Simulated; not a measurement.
N IV, 4 electrons, occupied as [He] 2s1.5 3d0.5 (fractional occupations, a model configuration). All-electron calculation, scalar-relativistic Kohn-Sham, BP86, spin-unpolarised, spherical densities, point nucleus. Program: a radial shooting solver on a logarithmic mesh with Libxc functionals.

X-ray form factor f0, the Fourier transform of the density (f0(0) = 4):

| sin(theta)/lambda (1/angstrom) | f0 (electrons) |
|---|---|
| 0.05 | 3.892 |
| 0.1 | 3.624 |
| 0.15 | 3.301 |
| 0.2 | 2.995 |
| 0.25 | 2.727 |
| 0.3 | 2.493 |
| 0.4 | 2.115 |
| 0.5 | 1.849 |
| 0.6 | 1.672 |
| 0.8 | 1.452 |
| 1 | 1.278 |
| 1.25 | 1.060 |
| 1.5 | 0.855 |
| 2 | 0.533 |

Time and hardware: the calculation behind this needed 0.04 s on one thread (processor not recorded).
